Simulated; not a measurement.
Coupled-cluster diagnostics for the cluster SnF3⁻ (the lowest singlet isomer of a short search).

Geometry of the singlet (PBE-D4/def2-TZVPD):

```csv
atom,x (Å),y (Å),z (Å)
Sn1,-0.7335,-0.2465,0.1195
F2,-0.0596,0.1539,-1.7580
F3,-0.0624,1.4804,0.9605
F4,0.8556,-1.3879,0.6780
```

In the def2 sets Sn takes a core potential; there is no spin–orbit coupling. Correlated methods freeze 7 core orbitals; core or outer-core shells of Sn are correlated, in sets that lack core-valence functions. The structure comes from a short search, and lower isomers may exist.

Task: Estimate the CCSD(T) correlation energy, the shares of MP2 and (T), T1 and the reference's ⟨S²⟩ for: charge -1, singlet, own geometry in def2-TZVPPD; and the rough time on 4 threads of Arm Neoverse V1 on a shared host.

Result: 
```csv
state,basis,correlation (eV),MP2 share (%),(T) share (%),T1,⟨S²⟩ (pure),wall time
"charge -1, singlet, own geometry",def2-TZVPPD,-30.433,98.3,3.1,0.017,0.00 (0.00),74 s
```
Customary marks for T1 are 0.02 (closed shells), 0.045 (open shells) and about 0.05 (3d metals). T1 stays under 0.02 throughout.
